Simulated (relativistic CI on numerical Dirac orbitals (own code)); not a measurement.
Calculated levels, Rg XLIII

Computed by Dirac-Coulomb-Breit CI, separate exchange-only KLI orbitals for each configuration, model QED (radiative potential, 1s self-energy scaled to tabulated hydrogen-like ionisation energies up to Z = 110 and extrapolated), unscaled Slater integrals (own radial code, finite nucleus).

CI space (outside the closed core [Kr] 4d10 4f14): 5s2.5p6.5d, 5s2.5p6.5f, 5s2.5p5.5d2, 5s2.5p6.5g, 5s2.5p5.5d.5f, 5s2.5p6.6s, 5s.5p6.5d2, 5s2.5p5.5d.5g, 5s2.5p6.6p, 5s.5p6.5d.5f, 5s2.5p6.6d, 5s2.5p5.5d.6s, 5p6.5d3, 5p5.5d4, 5p5.5d3.5f. Double excitations out of closed p, d and f shells are left out; levels of such configurations are missing from the list, as are those of other unlisted configurations, and high levels can miss mixing partners. These lack a partner that the ground configuration has and come out too high: 5s2.5p5.5d.5g, 5s2.5p5.5d.6s.

The lowest level is 5s2.5p6.5d 2D_3/2, with 100 % of that term; Hund's rules for 5s2.5p6.5d give 2D with J = 3/2, in agreement.

```csv
No.,Configuration,Term,J,E (eV),%,Next component (%),Lifetime (s)
1,5s2.5p6.5d,2D,3/2,0.000,100,,
2,5s2.5p6.5d,2D,5/2,39.629,100,,2.86e-06
3,5p5.5d2(3F),4D°,3/2,160.207,37,26 4F°,1.74e-10
4,5p5.5d2(3F),4D°,1/2,161.731,80,17 2P°,3.67e-11
5,5p5.5d2(3F),4F°,5/2,163.584,33,24 2D°,5.65e-11
6,5p5.5d2(3F),2G°,7/2,164.707,34,28 4G°,1.17e-08
7,5p5.5d2(1S),2P°,3/2,171.807,34,21 4P°,2.29e-10
8,5p5.5d2(3F),4D°,5/2,197.208,47,23 4P°,1.17e-09
9,5p5.5d2(3F),4G°,9/2,200.012,69,19 2G°,2.41e-06
10,5p5.5d2(3F),4F°,7/2,200.740,41,34 4D°,5.62e-11
11,5p5.5d2(3F),4D°,3/2,202.597,46,34 2D°,3.39e-11
12,5p5.5d2(3P),4P°,5/2,202.851,36,36 2F°,6.27e-11
13,5p5.5d2(1G),2H°,11/2,203.860,72,28 4G°,8.82e-04
14,5p5.5d2(3F),2G°,7/2,204.529,45,31 2F°,2.13e-09
15,5p5.5d2(3P),2S°,1/2,206.248,35,30 4P°,5.22e-08
16,5p5.5d2(1G),2F°,7/2,208.520,32,31 2G°,2.05e-10
17,5p5.5d2(3P),4D°,5/2,208.905,45,41 2D°,1.49e-10
18,5p5.5d2(3P),4S°,3/2,210.016,36,29 2D°,1.56e-10
19,5p5.5d2(1G),2G°,9/2,210.860,64,20 2H°,3.60e-05
20,5p5.5d2(1G),2F°,5/2,218.244,68,18 5s2.5p6.5f 2F°,1.17e-12
21,5p5.5d2(3F),2D°,3/2,223.119,46,25 4F°,4.83e-13
22,5p5.5d2(3P),2P°,1/2,228.175,75,19 4D°,4.15e-13
23,5p5.5d2(3F),4G°,11/2,239.413,72,28 2H°,1.65e-06
24,5p5.5d2(1D),2F°,7/2,241.770,43,34 4D°,2.85e-11
25,5p5.5d2(1D),2D°,5/2,241.802,53,19 4P°,2.06e-09
26,5p5.5d2(3F),4F°,9/2,243.659,50,43 2G°,1.36e-06
27,5p5.5d2(1D),2P°,1/2,247.110,59,27 2S°,3.30e-11
28,5p5.5d2(3F),2F°,7/2,251.317,40,28 4D°,3.61e-11
29,5p5.5d2(1S),2P°,3/2,255.416,57,22 2D°,1.07e-07
30,5s2.5p6.5f,2F°,5/2,257.744,72,12 5s2.5p5.5d2 2D°,2.55e-13
```

Energies count from the lowest computed level; ° marks odd parity; lifetimes are radiative, by E1, M1, E2, M2, E3 decay to levels of this space only. Percentages are summed over parent terms; the parents shown are those of the largest component, closed shells are left out there.

The mean weight of the leading LS term, summed over parents, in these 30 levels is 54 %, and that of the leading jj configuration (from the same eigenvectors) 96 %, so jj coupling describes them better and the LS labels are nominal.

At this charge energies of transitions that change n are usually good to better than 1 %, and those within a shell (Δn = 0) to a few per cent.

LS names give the leading component of a level, which can be under half, so a name can repeat, a term be missing and a line seem to break the LS rules.

Time and hardware: the run behind this took 2.2 s on one thread of Arm Neoverse V1. The host was shared with other jobs, which can slow a run.
